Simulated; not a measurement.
Reactions of CH5BFNOSi (`OC1(F)NB1[SiH3]`).

Computed with an electronic-structure code on PBE0-D4/def2-TZVP structures; ΔE is electronic, products minus reactants. CCSD(T)/CBS is the MP2 limit (def2-TZVPP, def2-QZVPP) plus CCSD(T) − MP2 in def2-TZVPP, frozen cores. Functionals use def2-TZVPP. Elements past krypton have def2 core potentials. For Te outer-core shells are correlated without core-valence functions, which leaves a few kJ/mol of doubt a bond. Scalar relativity is left out up to krypton. Each species was taken in one conformer, which may not be the lowest.

```
                                                                      reaction  ωB97X-V (kJ/mol)  r2SCAN-D4 (kJ/mol)  PBE-D4 (kJ/mol)  MP2/CBS(def2) (kJ/mol)
`OC1(F)NB1[SiH3]` + `[SiH3]B1C[SiH2]1` → `OC1(F)BN1` + `[SiH3]B1C[SiH]1[SiH3]`               -12                 -15              -16                     -14
           `OC1(F)NB1[SiH3]` + `C=C[SiH2]N` → `C=C[SiH2]N[SiH3]` + `OC1(F)BN1`               -54                 -50              -40                     -65
                     `OC1(F)NB1[SiH3]` + `CC=N` → `C/C=N\[SiH3]` + `OC1(F)BN1`               -29                 -29              -20                     -38
        `OC1(F)NB1[SiH3]` + `C[SiH2][TeH]` → `C[SiH2][Te][SiH3]` + `OC1(F)BN1`               -60                 -61              -59                     -80
               `OC1(F)NB1[SiH3]` + `OB[SiH3]` → `[SiH3]BO[SiH3]` + `OC1(F)BN1`               -79                 -75              -59                     -88
        `OC1(F)NB1[SiH3]` + `[BH2][Zn][F]` → `[F][Zn][BH][SiH3]` + `OC1(F)BN1`                 9                   6                5                       9
             `OC1(F)NB1[SiH3]` + `NC(O)(O)F` → `NC(O)(F)O[SiH3]` + `OC1(F)BN1`               -80                 -76              -61                     -89
```

Give the CCSD(T)/CBS values in the same order. (An estimate is asked.)

The calculation gave: -14, -58, -30, -67, -82, 7, -82 kJ/mol.

Largest T1 diagnostic: 0.016, for `[F][Zn][BH][SiH3]`.

Wall-clock times of runs on species here (5 to 14 atoms): PBE-D4/def2-TZVPP single point (16 runs), 1.1 to 6 s each; PBE0-D4/def2-TZVPP single point (16 runs), 1.1 to 6.5 s each; wB97X-V/def2-TZVPP single point (16 runs), 2.8 to 18 s each; MP2/def2-QZVPP single point (14 runs), 6.5 to 51 s each; PBE0-D4/def2-TZVP vibrational analysis (14 runs), 29 s to 5.3 min each; CCSD(T)/def2-TZVPP single point (14 runs), 12 s to 13 min each. They ran on 2 to 4 threads of various AMD EPYC, Arm Neoverse and Intel Xeon processors (where recorded). Some hosts were shared, and the program was a development build.
